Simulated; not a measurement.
Born–Oppenheimer molecular dynamics of C$_{3}$H$_{10}$FNSi (16 atoms, charge 0, multiplicity 1). It starts from a relaxed structure.

Method: RKS BLYP-D4/6-31G.

| Property | Result |
| --- | --- |
| ensemble | NVE (velocity Verlet) |
| time step | 0.5 fs |
| steps asked | 100 |
| starting velocities drawn for | 300 K |
| seed | 990017 |

Frames 2.5 fs apart, positions in Å.

Velocities at 10 fs (Å/ps):

```
C 3.11 -6.03 -2.31
C 0.20 2.08 0.85
C -0.31 -0.25 -1.33
F 0.48 -1.52 1.89
Si -1.71 0.74 -0.83
N 1.04 0.15 -2.92
H -9.99 -7.04 -6.06
H 3.93 9.01 21.57
H -12.49 6.75 18.82
H 0.62 10.66 3.40
H -4.60 -1.86 7.78
H 3.32 9.25 -12.66
H 9.01 6.85 -3.49
H 7.39 6.62 -8.94
H -21.86 11.31 12.71
H 13.23 4.35 28.13
```

```xyz
16
Properties=species:S:1:pos:R:3 time_fs=10 energy_less_start_eV=0.288 T=142
C 0.040 -1.093 1.264
C 0.637 -0.222 0.195
C 1.420 -0.956 -0.837
F 0.487 -1.789 -1.668
Si -0.790 0.872 -0.735
N -1.425 2.123 0.280
H 0.843 -1.653 1.812
H -0.630 -1.843 0.767
H -0.520 -0.521 1.978
H 1.373 0.450 0.658
H 1.933 -0.266 -1.544
H 2.148 -1.672 -0.380
H -0.066 1.448 -1.978
H -2.000 0.087 -1.100
H -2.357 2.245 0.707
H -0.710 2.732 0.686
16
Properties=species:S:1:pos:R:3 time_fs=12.5 energy_less_start_eV=0.338 T=115
C 0.047 -1.110 1.260
C 0.636 -0.214 0.196
C 1.420 -0.958 -0.842
F 0.488 -1.793 -1.663
Si -0.793 0.873 -0.738
N -1.423 2.127 0.277
H 0.813 -1.669 1.797
H -0.623 -1.823 0.826
H -0.555 -0.503 2.029
H 1.372 0.490 0.667
H 1.921 -0.275 -1.524
H 2.153 -1.648 -0.417
H -0.052 1.460 -1.977
H -1.987 0.091 -1.129
H -2.377 2.261 0.715
H -0.701 2.740 0.751
16
Properties=species:S:1:pos:R:3 time_fs=15 energy_less_start_eV=0.224 T=177
C 0.050 -1.123 1.262
C 0.634 -0.200 0.195
C 1.419 -0.963 -0.850
F 0.491 -1.795 -1.657
Si -0.794 0.872 -0.742
N -1.422 2.139 0.283
H 0.803 -1.696 1.800
H -0.652 -1.841 0.862
H -0.555 -0.519 2.041
H 1.349 0.534 0.668
H 1.919 -0.273 -1.527
H 2.167 -1.643 -0.447
H -0.055 1.460 -1.956
H -1.988 0.072 -1.168
H -2.329 2.253 0.673
H -0.751 2.722 0.787
16
Properties=species:S:1:pos:R:3 time_fs=17.5 energy_less_start_eV=0.204 T=189
C 0.048 -1.131 1.272
C 0.631 -0.184 0.193
C 1.418 -0.967 -0.860
F 0.494 -1.797 -1.651
Si -0.793 0.870 -0.747
N -1.417 2.154 0.293
H 0.820 -1.730 1.817
H -0.702 -1.882 0.866
H -0.511 -0.569 2.010
H 1.304 0.566 0.656
H 1.925 -0.260 -1.556
H 2.191 -1.660 -0.460
H -0.068 1.452 -1.928
H -1.989 0.043 -1.210
H -2.338 2.231 0.630
H -0.800 2.715 0.818
16
Properties=species:S:1:pos:R:3 time_fs=20 energy_less_start_eV=0.264 T=156
C 0.044 -1.143 1.281
C 0.625 -0.171 0.190
C 1.419 -0.969 -0.871
F 0.496 -1.799 -1.644
Si -0.791 0.867 -0.752
N -1.410 2.167 0.301
H 0.833 -1.747 1.820
H -0.711 -1.890 0.865
H -0.480 -0.594 2.012
H 1.260 0.594 0.644
H 1.921 -0.262 -1.586
H 2.197 -1.673 -0.465
H -0.077 1.447 -1.917
H -1.976 0.022 -1.242
H -2.422 2.204 0.596
H -0.797 2.758 0.879
16
Properties=species:S:1:pos:R:3 time_fs=22.5 energy_less_start_eV=0.229 T=175
C 0.041 -1.161 1.286
C 0.615 -0.164 0.184
C 1.425 -0.968 -0.882
F 0.498 -1.800 -1.638
Si -0.789 0.863 -0.755
N -1.409 2.179 0.311
H 0.830 -1.740 1.796
H -0.674 -1.861 0.863
H -0.491 -0.570 2.079
H 1.239 0.627 0.644
H 1.905 -0.287 -1.604
H 2.177 -1.664 -0.468
H -0.074 1.452 -1.935
H -1.948 0.018 -1.258
H -2.437 2.179 0.540
H -0.806 2.792 0.922
16
Properties=species:S:1:pos:R:3 time_fs=25 energy_less_start_eV=0.336 T=116
C 0.038 -1.171 1.293
C 0.603 -0.164 0.178
C 1.431 -0.963 -0.891
F 0.499 -1.802 -1.632
Si -0.787 0.859 -0.758
N -1.410 2.191 0.325
H 0.837 -1.730 1.765
H -0.649 -1.847 0.840
H -0.494 -0.559 2.129
H 1.232 0.645 0.646
H 1.893 -0.311 -1.624
H 2.154 -1.648 -0.460
H -0.063 1.459 -1.972
H -1.917 0.025 -1.259
H -2.383 2.168 0.478
H -0.862 2.785 0.920
16
Properties=species:S:1:pos:R:3 time_fs=27.5 energy_less_start_eV=0.294 T=139
C 0.036 -1.169 1.302
C 0.592 -0.168 0.172
C 1.434 -0.954 -0.896
F 0.499 -1.806 -1.627
Si -0.783 0.858 -0.760
N -1.408 2.197 0.334
H 0.873 -1.736 1.745
H -0.665 -1.871 0.796
H -0.465 -0.597 2.115
H 1.224 0.628 0.641
H 1.902 -0.314 -1.656
H 2.155 -1.642 -0.433
H -0.058 1.459 -2.003
H -1.908 0.033 -1.252
H -2.399 2.180 0.442
H -0.902 2.794 0.928
16
Properties=species:S:1:pos:R:3 time_fs=30 energy_less_start_eV=0.378 T=93
C 0.034 -1.162 1.306
C 0.582 -0.175 0.166
C 1.434 -0.943 -0.897
F 0.498 -1.810 -1.623
Si -0.777 0.859 -0.761
N -1.407 2.193 0.336
H 0.907 -1.745 1.724
H -0.674 -1.888 0.775
H -0.440 -0.646 2.084
H 1.220 0.588 0.632
H 1.920 -0.305 -1.679
H 2.168 -1.633 -0.402
H -0.066 1.443 -2.013
H -1.928 0.035 -1.241
H -2.462 2.215 0.428
H -0.899 2.842 0.971
16
Properties=species:S:1:pos:R:3 time_fs=32.5 energy_less_start_eV=0.239 T=169
C 0.038 -1.160 1.296
C 0.573 -0.185 0.161
C 1.433 -0.933 -0.895
F 0.496 -1.815 -1.620
Si -0.770 0.862 -0.761
N -1.411 2.187 0.336
H 0.907 -1.740 1.693
H -0.647 -1.872 0.802
H -0.464 -0.649 2.116
H 1.234 0.555 0.632
H 1.929 -0.303 -1.667
H 2.173 -1.601 -0.390
H -0.084 1.417 -2.004
H -1.967 0.038 -1.222
H -2.448 2.264 0.418
H -0.912 2.854 0.976
16
Properties=species:S:1:pos:R:3 time_fs=35 energy_less_start_eV=0.304 T=134
C 0.046 -1.160 1.280
C 0.566 -0.196 0.157
C 1.431 -0.924 -0.889
F 0.494 -1.820 -1.617
Si -0.764 0.868 -0.760
N -1.417 2.179 0.338
H 0.889 -1.726 1.664
H -0.625 -1.859 0.844
H -0.499 -0.634 2.156
H 1.262 0.536 0.643
H 1.927 -0.300 -1.631
H 2.170 -1.558 -0.394
H -0.102 1.388 -1.993
H -2.000 0.055 -1.191
H -2.388 2.317 0.406
H -0.938 2.816 0.928
16
Properties=species:S:1:pos:R:3 time_fs=37.5 energy_less_start_eV=0.202 T=189
C 0.052 -1.153 1.266
C 0.563 -0.204 0.154
C 1.424 -0.918 -0.881
F 0.493 -1.825 -1.615
Si -0.761 0.874 -0.757
N -1.421 2.166 0.335
H 0.892 -1.725 1.661
H -0.652 -1.892 0.863
H -0.490 -0.643 2.128
H 1.277 0.518 0.649
H 1.923 -0.273 -1.604
H 2.180 -1.535 -0.397
H -0.108 1.370 -2.001
H -2.014 0.088 -1.147
H -2.409 2.371 0.390
H -0.907 2.801 0.901
```

Of the whole run (50 fs, mean temperature of the second half 139 K): The conserved energy stayed within 0.28 meV per atom of its start (net change 0.16 meV per atom), so the integration is sound. A run of 0.05 ps of so small a system gives no equilibrium averages. Limits of this set-up: no polarisation functions.

Time of the run: 11 min on 1 thread of Arm Neoverse N1, with other jobs on the host, peak memory 0.12 GiB.
